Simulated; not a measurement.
Species: Rn I. Configuration: [Rn] (the NIST ground configuration). All-electron calculation, scalar-relativistic Kohn-Sham, PBE, spin-polarised, spherical densities, point nucleus; hard spherical wall at 1.5 bohr. Program: a radial shooting solver on a logarithmic mesh with Libxc functionals.

Radial electron density D(r) = 4 pi r^2 rho(r):

```
   r/bohr * D(r) (the largest magnitude, 166, reaches the edge; | marks zero)
 0.001795 |          *
 0.002301 |              *
 0.002948 |                   *
 0.003808 |                         *
  0.00488 |                              *
 0.006254 |                                   *
 0.008014 |                                       *
  0.01027 |                                       *
  0.01316 |                                      *
  0.01686 |                                   *
  0.02178 |                                   *
  0.02792 |                                         *
  0.03577 |                                                 *
  0.04584 |                                                      *
  0.05875 |                                                  *
  0.07528 |                                           *
  0.09647 |                                             *
   0.1246 |                                                   *
   0.1597 |                                             *
   0.2046 |                               *
   0.2622 |                                *
    0.336 |                                   *
   0.4306 |                          *
   0.5518 |                *
   0.7128 |             *
   0.9134 |          *
    1.171 |         *
```

D(r) has 5 maxima, at r = 0.00971, 0.0462, 0.129, 0.323, 1.05 bohr, and minima at 0.0192, 0.0816, 0.229, 0.928 bohr, inside which lie 1.86, 10.84, 29.85, 73.42 electrons.

Timing: the run behind this took 0.27 s of wall time on one thread (processor not recorded).
